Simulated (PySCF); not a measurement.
Constitutional and geometric isomers with formula CH4OSi2. Gas-phase values, no solvent. One relaxed conformer stands for each flexible species; it need not be the lowest. Strings in code marks are SMILES.

The brightest of the four lowest singlets (TDA) from two functionals at the same geometries (B3LYP-D3(BJ)/def2-TZVP), both in PySCF: PBE-D3(BJ)/def2-TZVP and TPSSh-D3(BJ)/def2-TZVP. Excitations are Tamm–Dancoff values on a coarser integration grid. The basis has no diffuse functions, so Rydberg states are missing or too high.

```
species                                    PBE-D3(BJ)/def2-TZVP (eV)
-----------------------------------------  -------------------------
`O=C[SiH]=[SiH2]` (O–C–Si–Si torsion 21°)                       3.47
`O1[Si](C1)=[SiH2]`                                             3.96
`C=[SiH][SiH]=O` (C–Si–Si–O torsion 180°)                       4.06
`[SiH]1=CO[SiH2]1`                                              4.36
```

Task: What does TPSSh-D3(BJ)/def2-TZVP give for each?

Result: 
- `O=C[SiH]=[SiH2]` (O–C–Si–Si torsion 21°): 3.66
- `O1[Si](C1)=[SiH2]`: 4.13
- `C=[SiH][SiH]=O` (C–Si–Si–O torsion 180°): 4.24
- `[SiH]1=CO[SiH2]1`: 4.18
Over these rows, drawn at random from the members with no instability flagged (it was tested for open shells, ions and some series alone), PBE minus TPSSh-D3(BJ): mean -0.09 eV, from -0.20 eV to +0.19 eV.
